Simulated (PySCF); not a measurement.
Dipole moment and polarisability of `CC(C)=NCC(F)(F)F`

C5H8F3N.
Cartesian coordinates in Å at the GFN2-xTB level; atoms count from 1:
```xyz
17
C5H8F3N angstrom
C     -1.9206    1.3003   -0.5031
C     -0.9585    0.2174   -0.1487
C     -1.5270   -1.1477    0.1161
N      0.2672    0.5159   -0.0945
C      1.2660   -0.4543    0.2371
C      2.6267    0.2294    0.2112
F      2.7232    1.2284    1.0933
F      3.6074   -0.6440    0.5189
F      2.9343    0.7305   -0.9887
H     -2.6422    1.4324    0.3016
H     -2.4673    1.0281   -1.4045
H     -1.3849    2.2294   -0.6687
H     -1.2692   -1.4677    1.1259
H     -2.6068   -1.1561    0.0062
H     -1.0930   -1.8708   -0.5746
H      1.3054   -1.2849   -0.4807
H      1.1321   -0.8743    1.2433
```

Level: PBE0/def2-SVPD (PySCF), static field, nuclei fixed, core orbitals frozen in the response. The polarisability tensor in these axes (au):

```
x   89.50 -1.81  3.67
y   -1.81 69.00 -2.87
z    3.67 -2.87 58.70
```

**Question.** Diagonalise the tensor; give its mean and Δα, where Δα² is half the sum of the squared differences of the eigenvalues.

**Answer.** Principal values 57.65, 69.41 and 90.14 au; mean 72.40 au = 10.73 Å³ = 11.94 × 10⁻⁴⁰ C²·m²/J; Δα = 28.50 au (39 % of the mean).

**Question.** What is the dipole moment, and where does it point?

**Answer.** (-4.00, -2.31, 0.14) D, 4.62 D in size, pointing from the negative to the positive side. Measured along this direction, the outermost atoms are F7 and F9 at the negative end and H14 at the positive end.

**Question.** Traceless (Buckingham) quadrupole moment about the centre of nuclear charge: eigenvalues?

**Answer.** -1.18, -0.72, 1.90 D·Å. The values depend on the origin, since the dipole doesn't vanish. The electronic extent ⟨r²⟩ about the same centre is 1531 bohr², a root-mean-square distance of 2.44 Å for the 72 electrons.

**Question.** Refractivity n − 1 of an ideal gas of it at 500 K and 1 atm, from the electronic α?

**Answer.** N = p/kT = 1.4678 × 10¹⁹ cm⁻³, so n − 1 = 2π × N × 10.73 × 10⁻²⁴ cm³ = 989 × 10⁻⁶ at long wavelengths, for an ideal gas.

**Question.** Rayleigh depolarisation ratio (linearly polarised light, static tensor)?

**Answer.** ρ = 3Δα²/(45ᾱ² + 4Δα²) = 2435.9/(235884 + 3247.9) = 0.0102.

**Question.** Give the principal axes and the span of the nuclei along them.

**Answer.** Largest value along (0.99, -0.10, 0.12), where the nuclei span 6.41 Å; middle along (0.13, 0.97, -0.22), 3.95 Å; least along (-0.10, 0.23, 0.97), 2.15 Å. The response follows the extents in order.

Isolated species at its GFN2-xTB geometry (one conformer only).

Run time: the TDDFT PBE0/def2-SVPD run behind this (17 atoms in its input) took 51 s of wall time on one thread of Arm Neoverse V2, with a peak memory of 1 GiB. The host was shared with other jobs.
